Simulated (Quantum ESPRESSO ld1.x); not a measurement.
Values are calculated unless marked as measured or tabulated.
The fermium ion Fm3+, 97 electrons, occupied as [Xe] 4f14 5d10 5f11 6s1 6p6 7p1 (not the ground configuration). Level of theory: scalar-relativistic Kohn-Sham, RPBE, spin-unpolarised, spherical densities, point nucleus (ld1.x of Quantum ESPRESSO 7.5).

Radial electron density D(r) = 4 pi r^2 rho(r):

```
   r/bohr * D(r) (the largest magnitude, 202, reaches the edge; | marks zero)
0.0008111 |       *
 0.001108 |          *
 0.001526 |              *
 0.002101 |                    *
 0.002871 |                           *
 0.003953 |                                 *
 0.005444 |                                      *
 0.007498 |                                        *
  0.01024 |                                     *
  0.01411 |                                  *
  0.01943 |                                     *
  0.02654 |                                               *
  0.03655 |                                                      *
  0.05033 |                                                *
  0.06931 |                                           *
  0.09469 |                                                   *
   0.1304 |                                               *
   0.1796 |                                  *
   0.2453 |                                       *
   0.3378 |                            *
   0.4653 |              *
   0.6407 |             *
   0.8753 |        *
    1.205 |    *
     1.66 | *
    2.268 |*
    3.123 *
    4.301 *
    5.923 *
    8.092 *
```

D(r) has 5 maxima, at r = 0.00715, 0.0374, 0.106, 0.255, 0.568 bohr, and minima at 0.0150, 0.0661, 0.184, 0.529 bohr, inside which lie 1.81, 10.72, 30.23, 63.76 electrons.

The run behind this needed 1.4 s (wall time) on one thread (processor not recorded).
